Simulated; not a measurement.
V XV, configuration [He] 2s1 2p6 (not the ground configuration).

Method: non-relativistic Kohn-Sham, PBE, spin-polarised, spherical densities, point nucleus; open shells are filled with parallel spins first; computed with a radial shooting solver on a logarithmic mesh with Libxc functionals.

Energy parts (hartree):
| part | energy |
|---|---|
| total | -836.05824 |
| kinetic | 835.71753 |
| electron-nucleus | -1815.06847 |
| Hartree | 175.62201 |
| exchange-correlation | -32.32932 |

Orbitals (lengths in bohr, moments of r in powers of bohr; r(max) is where P^2 peaks):
[
 {"orbital": "1s up", "occ.": "1", "eigenvalue (hartree)": "-213.2424", "r(max)": "0.04406", "<r^4>": "0.00009226"},
 {"orbital": "1s down", "occ.": "1", "eigenvalue (hartree)": "-213.1103", "r(max)": "0.04408", "<r^4>": "0.00009228"},
 {"orbital": "2s up", "occ.": "1", "eigenvalue (hartree)": "-37.58393", "r(max)": "0.2540", "<r^4>": "0.01951"},
 {"orbital": "2s down", "occ.": "0", "eigenvalue (hartree)": "-37.33010", "r(max)": "0.2541", "<r^4>": "0.01969"},
 {"orbital": "2p up", "occ.": "3", "eigenvalue (hartree)": "-34.43041", "r(max)": "0.2047", "<r^4>": "0.01439"},
 {"orbital": "2p down", "occ.": "3", "eigenvalue (hartree)": "-34.20859", "r(max)": "0.2043", "<r^4>": "0.01448"}
]

The highest occupied level is 2p down at -930.86 eV. The configuration is held as typed, so some empty levels lie below it. The density falls to 0.001 e/bohr^3 at r = 0.98 bohr. Virial ratio -V/T = 2.00041. The spin density at the nucleus is 349.6 e/bohr^3 (1s 3.1, 2s 346.5), a Fermi contact field of 1.83e+04 T. Spin moment in Bohr magnetons: 1. The electron density at the nucleus is 7803 e/bohr^3. Summed over all electrons, <r^2> = 0.6317 bohr^2, which gives a Langevin (diamagnetic) susceptibility term of -0.5 x 10^-6 cm^3/mol.

Run time: the run behind this took 0.06 s of wall time on one thread (processor not recorded).
